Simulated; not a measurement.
Reaction (redistribution): `O[SiH2]C[AsH2]` + `CO[Si](O)(O)O` → `CO[AsH2]` + `O[SiH2]C[Si](O)(O)O`

Computed with an electronic-structure code on PBE0-D4/def2-TZVP structures; ΔE is electronic, products minus reactants. CBS: MP2 limit from def2 TZ/QZ plus the TZ coupled-cluster correction, frozen cores. DFT in def2-TZVPP. For As outer-core shells are correlated without core-valence functions, which leaves a few kJ/mol of doubt a bond. Scalar relativity is left out up to krypton. One conformer a species, not always the lowest.

(1) Is it downhill or uphill in electronic energy at CCSD(T)/CBS, and by how much? (An estimate is asked.)

(2) What do these levels give: PBE-D4, ωB97X-V, ωB97M-V, HF/def2-QZVPP, MP2/def2-QZVPP, HF/CBS(def2)? (An estimate is asked.)

Largest T1 diagnostic among the species: 0.012.

Answers

(1) The calculation gave: Uphill: ΔE = +20.0 kcal/mol.

(2) The program gave: PBE-D4 15.9, ωB97X-V 17.4, ωB97M-V 17.7, HF/def2-QZVPP 22.8, MP2/def2-QZVPP 20.5, HF/CBS(def2) 22.8 kcal/mol.

The D4 term adds −1.0 kcal/mol with B3LYP and −0.6 kcal/mol with PBE0; it sums over pairs of atoms, weighted by their polarisabilities, and B3LYP, whose exchange is more repulsive, gets the larger term. In def2-TZVPP, CCSD(T) changes the Hartree–Fock value by −3.0 kcal/mol (the triples alone add −0.8 kcal/mol) and MP2 changes it by −2.4 kcal/mol.

B3LYP here is the variant with VWN-RPA as its local correlation; programs differ in this.

Wall times of runs on species here (8 to 15 atoms): PBE-D4/def2-TZVPP single point (4 runs), 2 to 7 s each on 2 to 4 threads, plus one NVIDIA H100 GPU for one of the runs; PBE0-D4/def2-TZVP vibrational analysis (2 runs), 78 s to 3.2 min each on 2 to 4 threads. They ran on AMD EPYC 7R13 or Arm Neoverse V2 (where recorded). Some hosts and some GPUs were shared, so the times are rough. The program was a development build.
